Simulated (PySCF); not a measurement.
Pt(CS)3(CO), C₄OPtS₃ (singlet state).
Bonds: Pt1–C2, Pt1–C4, Pt1–C6, Pt1–C8, C2–S3, C4–S5, C6–S7, C8–O9.

Method: PBE0-D3(BJ)/def2-SVP geometry optimisation, gas phase, def2 core potentials past Kr (PySCF).

(1) How far are the bound atoms from Pt1?

(2) List the angles at Pt1.

(3) What is the shape at Pt1?

(4) What are the other bond lengths?

(5) Give some angles away from the centre.

Results:

(1) 4 atoms: C4 1.933 Å, C6 1.934 Å, C2 1.935 Å, C8 2.001 Å. The nearest atom not counted as bound is O9, at 3.14 Å.

(2) 
```tsv
angle	degrees	distance of the outer atoms (Å)
C2–Pt1–C6	111.3	3.19
C2–Pt1–C4	110.5	3.18
C4–Pt1–C6	110.1	3.17
C2–Pt1–C8	108.8	3.20
C4–Pt1–C8	108.2	3.19
C6–Pt1–C8	107.9	3.18
```

(3) Tetrahedral: angles from 107.9° to 111.3°; τ4 = (360° − α − β)/141° = 0.98 with α and β the two widest (0 for a square, 1 for a tetrahedron). The Pt–C distances aren't all alike: 1.933 to 2.001 Å.

(4) C2–S3, C4–S5, C6–S7 1.544 Å; C8–O9 1.138 Å.

(5) Pt1–C2–S3 177.1°, Pt1–C8–O9 178.7°.

Charge 0, singlet. Not checked by PBE0-D3(BJ)/def2-SVP frequencies.

Hardware: an Arm Neoverse N1 with one thread (shared host). Cost: 6.0 min, 0.62 GiB resident at most. That covers the optimisation of the geometry.
